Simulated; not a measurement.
CH$_{3}$InO$_{2}$. Charge 0, multiplicity 1. In takes the def2 core potential. The bonds changed during the relaxation, so this is another structure than the one it started from.

```xyz
7

O     0.282   -0.966   -0.090
In   -0.632   -0.446    2.331
C    -0.059    0.421   -0.368
O    -0.629    0.918    0.742
H     0.909   -1.304   -0.736
H    -0.743    0.430   -1.234
H     0.873    0.946   -0.645
```

What are the harmonic wavenumbers in cm⁻¹ at PBE0-D4/def2-TZVP (finite differences of forces, unscaled)? (An estimate is asked.)

Computed: 76, 139, 172, 401, 612, 920, 1098, 1163, 1231, 1280, 1423, 1541, 2926, 2953, 3856.

Is this a minimum?

Yes, all 15 modes are real.

Give the ideal-gas thermochemistry at 298.15 K and 1 bar (rigid rotor, harmonic oscillator; point group C1, symmetry number 1).

Zero-point energy 118.4 kJ/mol; H(298) − E = 135.2 kJ/mol; entropy 327.1 J/(mol·K), of which translation 172.3, rotation 109.1, vibration 45.8; G(298) − E = 37.7 kJ/mol. Modes under 100 cm⁻¹ are hindered rotations or soft bends, so the harmonic entropy is rough.

And at 400, 500, 600, 800 and 1000 K?


```
T (K)  H − E (kJ/mol)  S (J/mol/K)  G − E (kJ/mol)
  400           143.3        350.4             3.2
  500           152.3        370.5           -32.9
  600           162.2        388.5           -70.9
  800           184.2        419.9          -151.8
 1000           208.2        446.7          -238.5
```

Wall times of runs on this molecule (7 atoms): PBE0-D4/def2-TZVP relaxation, 1.8 min; PBE0-D4/def2-TZVP vibrational analysis, 2.2 min. They ran on 2 threads of Arm Neoverse V1. The hosts were shared with other jobs. The program was a development build.
